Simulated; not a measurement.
Q: All-electron atom: Ac LX in [Ar] 3d10 4s2 (the NIST ground configuration). Method: scalar-relativistic Kohn-Sham, LDA (Slater exchange, VWN5 correlation), spin-polarised, spherical densities, finite nucleus; Fermi nuclear charge, rms radius 5.6697 fm; computed with a radial shooting solver on a logarithmic mesh with Libxc functionals. Some entries of the table are withheld. Estimate them.

orbital,occ.,eigenvalue (Ry),<1/r> (bohr^-1),<r^2> (bohr^2)
1s,2,-8119.109,115.6,0.0002876
2s,2,-1707.391,27.29,(1)
2p,6,(2),23.20,0.003769
3s,2,-604.7229,10.28,0.02661
3p,6,-539.3618,(3),0.02779
3d,10,-482.3422,8.510,0.02270
4s,2,-299.9512,5.095,0.1011
4p,0,-275.0972,4.655,0.1092
5s,0,(4),3.045,0.2772

A: 
(1) 2s <r^2> (bohr^2): 0.004297
(2) 2p eigenvalue (Ry): -1476.721
(3) 3p <1/r> (bohr^-1): 9.135
(4) 5s eigenvalue (Ry): -178.8897

The calculation behind this took 0.15 s (wall time) on one thread (processor not recorded).
